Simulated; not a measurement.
The numbers below are computed, except where a source is named.
Md16+, configuration [Hg] 6p5 (not the ground configuration). Code: a radial shooting solver on a logarithmic mesh with Libxc functionals. Model: Dirac Kohn-Sham, BLYP, spin-unpolarised, spherical densities, finite nucleus; open shells fill j = l - 1/2 first; Fermi nuclear charge, rms radius 5.89 fm (estimated from 0.836 A^(1/3) + 0.57 fm).

Unscreened Slater integrals over Kohn-Sham orbitals (eV). Large and small components are both included. Empty in this configuration: 5f5/2.

| integral | value |
|---|---|
| F0(6p3/2,6p3/2) | 20.409 |
| F2(6p3/2,6p3/2) | 11.195 |
| F0(6p3/2,6p1/2) | 21.374 |
| G2(6p3/2,6p1/2) | 10.743 |
| F0(6p3/2,6s1/2) | 21.757 |
| G1(6p3/2,6s1/2) | 13.012 |
| F0(6p3/2,5d5/2) | 24.180 |
| F2(6p3/2,5d5/2) | 9.1991 |
| G1(6p3/2,5d5/2) | 2.5109 |
| G3(6p3/2,5d5/2) | 2.5877 |
| F0(6p3/2,5f5/2) | 23.532 |
| F2(6p3/2,5f5/2) | 9.9282 |
| G2(6p3/2,5f5/2) | 4.0804 |
| G4(6p3/2,5f5/2) | 3.5075 |
| F0(6p1/2,6p1/2) | 22.603 |
| F0(6p1/2,6s1/2) | 23.096 |
| G1(6p1/2,6s1/2) | 16.069 |
| F0(6p1/2,5d5/2) | 26.207 |
| G3(6p1/2,5d5/2) | 3.8404 |
| F0(6p1/2,5f5/2) | 25.390 |
| G2(6p1/2,5f5/2) | 6.2502 |
| F0(6s1/2,6s1/2) | 23.639 |
| F0(6s1/2,5d5/2) | 27.107 |
| G2(6s1/2,5d5/2) | 4.9307 |
| F0(6s1/2,5f5/2) | 26.201 |
| G3(6s1/2,5f5/2) | 6.3545 |
| F0(5d5/2,5d5/2) | 35.169 |
| F2(5d5/2,5d5/2) | 18.661 |
| F4(5d5/2,5d5/2) | 12.847 |
| F0(5d5/2,5f5/2) | 32.940 |
| F2(5d5/2,5f5/2) | 17.054 |
| F4(5d5/2,5f5/2) | 11.547 |
| G1(5d5/2,5f5/2) | 21.168 |
| G3(5d5/2,5f5/2) | 13.468 |
| G5(5d5/2,5f5/2) | 9.7757 |
| F0(5f5/2,5f5/2) | 31.145 |
| F2(5f5/2,5f5/2) | 16.188 |
| F4(5f5/2,5f5/2) | 10.950 |

Timing: the run behind this needed 0.24 s of wall time on one thread (processor not recorded).
